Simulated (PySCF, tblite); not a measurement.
Isomers of C6H11OPSi, one GFN2-xTB conformer each. Single-point energies are computed at PBE0/pcSseg-1 (PySCF, gas phase, no added dispersion term), electronic only.

Question: Rank them by PBE0/pcSseg-1 energy, lowest first (kcal/mol).
A. `[CH2:1]=[CH:2][C:3]1=[C:4]([SiH3:5])[CH2:6][P@H:7](=[O:8])[CH2:9]1` with C1–C2–C3–C4 174°, C3–C4–C6–P7 -21°, C4–C6–P7–O8 153°, C6–P7–C9–C3 -26°, C2–C3–C9–P7 -162°
B. `[CH3:1][O:2][c:3]1[c:4]([SiH3:5])[cH:6][cH:7][p:8]1[CH3:9]` with C1–O2–C3–C4 174°

Answer: A (0.0), B (16.1).

GFN2-xTB itself gives, in the same order: 0.0, 32.2. Both levels put the same isomer lowest.

Q: Which frontier levels, dipoles and rotational constants go with these structures?

A: 
| SMILES | HOMO (eV, PBE0/pcSseg-1) | LUMO (eV) | dipole (D) | A, B, C (MHz) |
| --- | --- | --- | --- | --- |
| C=CC1=C([SiH3])C[P@H](=O)C1 | -7.07 | -1.59 | 3.79 | 1535, 887.6, 580.6 |
| COc1c([SiH3])ccp1C | -5.98 | -1.19 | 2.52 | 1622, 997.7, 681.7 |

Q: What happens when harmonic zero-point energies from GFN2-xTB frequencies are added?

A: 
| SMILES | ZPE (kcal/mol) | electronic (kcal/mol) | with ZPE (kcal/mol) |
| --- | --- | --- | --- |
| C=CC1=C([SiH3])C[P@H](=O)C1 | 91.4 | 0.0 | 0.0 |
| COc1c([SiH3])ccp1C | 91.8 | 16.1 | 16.5 |

The zero-point energies span 0.4 kcal/mol. The order is unchanged.

Wall times with 20 atoms in the input, where recorded: PBE0/pcSseg-1 NMR shielding in PySCF (2 runs), 52 s to 2.8 min each. They ran on one thread of Intel Xeon Platinum 8375C (where recorded). Each time covers all that its run computed. Some hosts were shared with other jobs, which can slow a run.
